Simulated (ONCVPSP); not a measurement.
## Before and after: ONCV potential for actinium (Ac)

```json
{"Element": "Ac", "Generator": "ONCVPSP 4.0.1", "Type": "optimised norm-conserving Vanderbilt (ONCV)", "Functional": "PBEsol", "Relativity": "scalar-relativistic", "Frozen core": "[Xe] 4f14 5d10", "Valence charge": "11", "Reference configuration": "6s2 6p6 6d1 7s1 7p1", "Partial waves": "6s+7s: rc 3.05 bohr, ncon 3, nbas 7, qcut 3.1 1/bohr, 2 projectors; 6p+7p: rc 2.90 bohr, ncon 4, nbas 8, qcut 4.8 1/bohr, 2 projectors; 6d: rc 3.00 bohr, ncon 5, nbas 8, qcut 3.4 1/bohr, 2 projectors, debl 3 Ha; f scattering state at 0.21 Ha: rc 2.60 bohr, ncon 4, nbas 8, qcut 4.3 1/bohr, 2 projectors, debl 1.6 Ha", "Local potential": "polynomial inside 2.20 bohr (lpopt 5, dvloc0 6 Ha)", "Core correction": "polynomial model core, fcfact 0.75"}
```

In the f channel the program set the typed energies aside and used -0.044, 1.556 Ha.

All-electron outer shells of the reference configuration (PBEsol, scalar-relativistic, ld1.x):

```tsv
shell	level (eV)	outermost node (bohr)	outermost maximum (bohr)
5d	-81.43	0.45	0.86
6s	-41.97	0.83	1.45
6p	-21.43	0.95	1.75
7s	-4.72	1.89	3.71
6d	-3.22	1.17	2.58
7p	-1.78	2.38	5.14
```

Change: local potential polynomial inside 2.20 bohr (lpopt 5, dvloc0 -2.5 Ha).

Cutoffs: the cutoffs (Ha) at which the residual kinetic energy of the hardest occupied pseudo-wave falls to 1 and 0.1 mHa per electron; they do not see the model core or the augmentation charge, which bear on the density cutoff. Errors are all-electron minus pseudo energies relative to the spin-unpolarised reference configuration.

Question: Predict the effect on cutoff, ghosts and configuration errors.

Answer: The potential gets neither clearly harder nor softer (5.8 Ha and 8.3 Ha → 5.8 Ha and 8.3 Ha); the lowest positive-energy flag moves from none to s at 8.0 eV; of the 4 tests that both files solve, the error grows in 0 and shrinks in 1 by more than 15 % and 0.3 meV (median size 3.6 → 3.3 meV); the range in which the s phases agree narrows (upper end 1.7 → 0.2); the range in which the p phases agree narrows (upper end 3.7 → 2.4); neither file shows a bound ghost.

| quantity | base | changed |
| --- | --- | --- |
| cutoff, loose | 5.8 Ha | 5.8 Ha |
| cutoff, tight | 8.3 Ha | 8.3 Ha |
| bound ghosts | none | none |
| GHOST(+) flags under 300 eV | none | s at 8.0 eV, p at 76.7 eV |
| error for 6s2 6p6 6d1 7s2 7p0, meV [ΔE -2.88 eV] | -2.7 | -2.1 |
| error for 6s2 6p6 6d1 7s1 7p0, meV [ΔE 3.42 eV] | -1.7 | -1.7 |
| error for 6s2 6p6 6d1 7s0 7p0, meV [ΔE 14.66 eV] | -11 | -9.9 |
| error for 6s2 6p6 6d0 7s0 7p0, meV [ΔE 31.70 eV] | -4.5 | -4.5 |
| s: phases at 3.10 bohr within 0.05 rad from the reference energy up to (Ha; the scan ends near 5) | 1.7 | 0.2 |
| p: phases at 2.94 bohr within 0.05 rad from the reference energy up to (Ha; the scan ends near 5) | 3.7 | 2.4 |
| d: phases at 3.04 bohr within 0.05 rad from the reference energy up to (Ha; the scan ends near 5) | 4.9 | 1.5 |
| f: phases at 2.64 bohr within 0.05 rad from the reference energy up to (Ha; the scan ends near 5) | 3.7 | 0.8 |
| rms error of d²Exc/dni dnj with the model core, mHa | 1.45 | 1.45 |

Base: The cutoffs count occupied waves only; projector 2 of the f channel, the hardest unoccupied one, needs 49 Ha at the loose tolerance. Changed file: The cutoffs count occupied waves only; projector 2 of the f channel, the hardest unoccupied one, needs 49 Ha at the loose tolerance.

Timing: of two timed runs behind this, the shorter needed 5 s of wall time and the longer 5.2 s, on one thread (processor not recorded).
